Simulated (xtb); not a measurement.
Relaxation of H7Si3 (intended: SMILES [SiH2][SiH2][SiH3]; torsions set: Si1-Si2-Si3-H8 = 0 deg, H4-Si1-Si2-Si3 = 120 deg). Method: GFN2-xTB (xtb).

```bash
xtb start.xyz --gfn 2 --chrg 0 --uhf 1 --ohess vtight --cycles 600 --iterations 500
```

```xyz
10

Si    -1.147328     1.413177    -1.142214
Si    -0.109751    -0.528465    -0.556942
Si     0.986858    -0.508277     1.475980
H     -0.784142     2.139574    -2.364644
H     -2.603678     1.532536    -1.058588
H     -0.955526    -1.742702    -0.612845
H      0.866551    -0.775877    -1.638936
H      0.887197     0.777710     2.170117
H      2.417216    -0.792062     1.338314
H      0.442795    -1.515508     2.390006
```

Output:

```
   -------------------------------------------------
          |                Calculation Setup                |
           -------------------------------------------------

          program call               : xtb start.xyz --gfn 2 --chrg 0 --uhf 1 --ohess vtight --cycles 600 --iterations 500
          coordinate file            : start.xyz


           -------------------------------------------------
          |                 G F N 2 - x T B                 |
           -------------------------------------------------

        Reference                      10.1021/acs.jctc.8b01176
      * Hamiltonian:
        H0-scaling (s, p, d)           1.850000    2.230000    2.230000
        zeta-weighting                 0.500000
      * Dispersion:
        s8                             2.700000
        a1                             0.520000
        a2                             5.000000
        s9                             5.000000
      * Repulsion:
        kExp                           1.500000    1.000000
        rExp                           1.000000
      * Coulomb:
        alpha                          2.000000
        third order                    shell-resolved
        anisotropic                    true
        a3                             3.000000
        a5                             4.000000
        cn-shift                       1.200000
        cn-exp                         4.000000
        max-rad                        5.000000


          ...................................................
          :                      SETUP                      :
          :.................................................:
          :  # basis functions                  37          :
          :  # atomic orbitals                  34          :
          :  # shells                           16          :
          :  # electrons                        19          :
          :  max. iterations                   500          :
          :  Hamiltonian                  GFN2-xTB          :
          :  restarted?                      false          :
          :  GBSA solvation                  false          :
          :  PC potential                    false          :
          :  electronic temp.          300.0000000     K    :
          :  accuracy                    1.0000000          :
          :  -> integral cutoff          0.2500000E+02      :
          :  -> integral neglect         0.1000000E-07      :
          :  -> SCF convergence          0.1000000E-05 Eh   :
          :  -> wf. convergence          0.1000000E-03 e    :
          :  Broyden damping             0.4000000          :
          :  net charge                          0          :
          :  unpaired electrons                  1          :
          ...................................................

 iter      E             dE          RMSdq      gap      omega  full diag
   1     -8.6571200 -0.865712E+01  0.528E+00    2.25       0.0  T
   2     -8.7472637 -0.901437E-01  0.348E+00    1.55       1.0  T
   3     -8.7495722 -0.230848E-02  0.198E+00    1.84       1.0  T
   4     -8.7485447  0.102754E-02  0.122E+00    1.61       1.0  T
   5     -8.7506314 -0.208677E-02  0.409E-01    1.71       1.0  T
   6     -8.7506566 -0.251249E-04  0.299E-01    1.71       1.0  T
   7     -8.7506930 -0.364458E-04  0.120E-01    1.73       1.0  T
   8     -8.7506996 -0.663304E-05  0.295E-02    1.74       1.1  T
   9     -8.7507004 -0.722596E-06  0.175E-02    1.74       1.8  T
  10     -8.7507005 -0.158918E-06  0.598E-03    1.74       5.3  T
  11     -8.7507006 -0.524019E-07  0.185E-03    1.74      17.1  T
  12     -8.7507006 -0.364178E-08  0.476E-04    1.74      66.4  T
  13     -8.7507006 -0.670610E-10  0.292E-04    1.74     108.5  T

   *** convergence criteria satisfied after 13 iterations ***

         #    Occupation            Energy/Eh            Energy/eV
      -------------------------------------------------------------
         1        2.0000           -0.7600548             -20.6821
       ...           ...                  ...                  ...
         4        2.0000           -0.4278327             -11.6419
         5        2.0000           -0.4250195             -11.5654
         6        2.0000           -0.4222169             -11.4891
         7        2.0000           -0.4166489             -11.3376
         8        2.0000           -0.3888149             -10.5802
         9        2.0000           -0.3570006              -9.7145
        10        1.0000           -0.2784381              -7.5767 (HOMO)
        11                         -0.2145025              -5.8369 (LUMO)
        12                         -0.2014604              -5.4820
        13                         -0.1806649              -4.9161
        14                         -0.1776959              -4.8354
        15                         -0.1588438              -4.3224
       ...                                ...                  ...
[...]
                             2 Si   0.843
     4   1 H    0.991 --     1 Si   0.895
     5   1 H    0.990 --     1 Si   0.895
     6   1 H    0.980 --     2 Si   0.887
     7   1 H    0.978 --     2 Si   0.888
     8   1 H    0.980 --     3 Si   0.899
     9   1 H    0.983 --     3 Si   0.902
    10   1 H    0.982 --     3 Si   0.902
 ---------------------------------------------------------------------------

Topologies differ in total number of bonds
Writing topology from bond orders to xtbtopo.mol

molecular dipole:
                 x           y           z       tot (Debye)
 q only:       -0.203       0.399      -0.090
   full:       -0.024      -0.075      -0.043       0.228
molecular quadrupole (traceless):
                xx          xy          yy          xz          yz          zz
 q only:        0.146       0.496       1.445      -1.547       0.395      -1.591
  q+dip:        1.023       1.216       0.074      -1.931       0.145      -1.097
   full:        1.192       1.874      -0.430      -2.278       0.737      -0.763

           -------------------------------------------------
          |                Geometry Summary                 |
           -------------------------------------------------

      molecular mass/u    :       91.3120814
   center of mass at/Å    :       -0.0723197       0.1082283      -0.0703669
  moments of inertia/u·Å² :        0.4664939E+02   0.2541095E+03   0.2845000E+03
rotational constants/cm⁻¹ :        0.3613687E+00   0.6634003E-01   0.5925354E-01

 * 9 selected distances
Molecule has no symmetry elements
It seems to be the C1 point group

     #   Z          #   Z                                           value/Å
     1  14 Si       2  14 Si                                      2.2846008
     2  14 Si       3  14 Si                                      2.3152824 (max)
     1  14 Si       4   1 H                                       1.4638473
     1  14 Si       5   1 H                                       1.4637430 (min)
     2  14 Si       6   1 H                                       1.4762735
     2  14 Si       7   1 H                                       1.4745828
     3  14 Si       8   1 H                                       1.4667180
     3  14 Si       9   1 H                                       1.4643385
     3  14 Si      10   1 H                                       1.4644005

 * 2 distinct bonds (by element types)

   Z      Z             #   av. dist./Å        max./Å        min./Å
   1 H   14 Si          7     1.4677005     1.4762735     1.4637430
  14 Si  14 Si          2     2.2999416     2.3152824     2.2846008

           -------------------------------------------------
          |               Frequency Printout                |
           -------------------------------------------------
 projected vibrational frequencies (cm⁻¹)
eigval :       -0.00    -0.00    -0.00    -0.00     0.00     0.00
eigval :     -120.44   -27.26   112.46   282.80   337.74   374.57
eigval :      418.18   436.27   450.24   525.01   558.16   620.60
eigval :      784.43   807.27   818.17   824.81   846.07  2104.84
eigval :     2128.05  2217.56  2225.57  2230.74  2239.58  2241.60
 reduced masses (amu)
   1: 22.83   2: 24.98   3: 23.73   4: 25.24   5: 23.36   6: 22.82   7:  1.69   8:  2.69
   9: 23.73  10:  3.78  11:  5.16  12:  3.09  13: 16.25  14:  6.06  15: 13.73  16: 23.28
  17:  2.17  18:  4.65  19:  3.27  20:  2.27  21:  1.83  22:  1.82  23:  2.45  24:  1.96
  25:  1.74  26:  1.91  27:  1.65  28:  2.12  29:  2.09  30:  1.58
 IR intensities (km·mol⁻¹)
   1:  0.02   2:  0.00   3:  0.01   4:  0.00   5:  0.02   6:  0.02   7:  2.01   8:  0.03
   9:  2.68  10: 44.32  11:  9.18  12:  0.79  13: 15.11  14: 28.63  15: 27.92  16:  9.88
  17:  2.83  18:762.89  19:671.20  20:259.64  21:123.89  22:126.30  23: 70.04  24:268.45
  25:176.38  26:327.59  27:138.09  28: 80.10  29:904.83  30:245.09
 Raman intensities (Ä⁴*amu⁻¹)
   1:  0.00   2:  0.00   3:  0.00   4:  0.00   5:  0.00   6:  0.00   7:  0.00   8:  0.00
   9:  0.00  10:  0.00  11:  0.00  12:  0.00  13:  0.00  14:  0.00  15:  0.00  16:  0.00
  17:  0.00  18:  0.00  19:  0.00  20:  0.00  21:  0.00  22:  0.00  23:  0.00  24:  0.00
  25:  0.00  26:  0.00  27:  0.00  28:  0.00  29:  0.00  30:  0.00
 output can be read by thermo (or use thermo option).
 writing <g98.out> molden fake output.
 recommended (thermochemical) frequency scaling factor: 1.0
           -------------------------------------------------
          |             Thermodynamic Functions             |
           -------------------------------------------------

c1  symmetry found (for desy threshold:  0.10E+00) used in thermo

          ...................................................
          :                      SETUP                      :
          :.................................................:
          :  # frequencies                          22      :
          :  # imaginary freq.                       2      :
          :  linear?                             false      :
          :  only rotor calc.                    false      :
          :  symmetry                               c1      :
          :  rotational number                       1      :
          :  scaling factor                  1.0000000      :
          :  rotor cutoff                   50.0000000 cm⁻¹ :
          :  imag. cutoff                  -20.0000000 cm⁻¹ :
          :.................................................:

    mode    ω/cm⁻¹     T·S(HO)/kcal·mol⁻¹    T·S(FR)/kcal·mol⁻¹   T·S(vib)
   ------------------------------------------------------------------------
       1    112.46    -0.96183 ( 96.24%)    -0.81620 (  3.76%)    -0.95635
       2    282.80    -0.45219 ( 99.90%)    -0.54316 (  0.10%)    -0.45228
   ------------------------------------------------------------------------

   temp. (K)  partition function   enthalpy   heat capacity  entropy
                                   cal/mol     cal/K/mol   cal/K/mol   J/K/mol
 298.15  VIB   9.57                 2263.101     17.385     12.063
         ROT  0.140E+06              888.752      2.981     26.533
         INT  0.134E+07             3151.853     20.366     38.595
         TR   0.844E+27             1481.254      4.968     39.429
         TOT                        4633.1068    25.3337    78.0246   326.4550

       T/K    H(0)-H(T)+PV         H(T)/Eh          T*S/Eh         G(T)/Eh
   ------------------------------------------------------------------------
    298.15    0.738333E-02    0.611132E-01    0.370720E-01    0.240412E-01
   ------------------------------------------------------------------------

         :::::::::::::::::::::::::::::::::::::::::::::::::::::
         ::                  THERMODYNAMIC                  ::
         :::::::::::::::::::::::::::::::::::::::::::::::::::::
         :: total free energy          -8.648626203512 Eh   ::
         ::.................................................::
         :: total energy               -8.672667407900 Eh   ::
         :: zero point energy           0.053729893829 Eh   ::
         :: G(RRHO) w/o ZPVE           -0.029688689441 Eh   ::
         :: G(RRHO) contrib.            0.024041204388 Eh   ::
         :::::::::::::::::::::::::::::::::::::::::::::::::::::
imag cut-off (cm-1) :    5.00
 found            2  significant imaginary frequencies
 writing imag mode distorted coords to xtbhess.xyz
 for further optimization.

optimized geometry written to: xtbopt.xyz


           -------------------------------------------------
          | TOTAL ENERGY               -8.672667407900 Eh   |
          | TOTAL ENTHALPY             -8.611554188358 Eh   |
          | TOTAL FREE ENERGY          -8.648626203512 Eh   |
          | GRADIENT NORM               0.000350958859 Eh/α |
          | HOMO-LUMO GAP               1.774300877042 eV   |
           -------------------------------------------------
```

xtb reports convergence, with a final gradient norm of 0.00035 Eh/bohr, but the structure stayed close to its eclipsed start and has two imaginary frequencies (printed as -120 and -27 cm⁻¹): it is a saddle point, not a minimum.
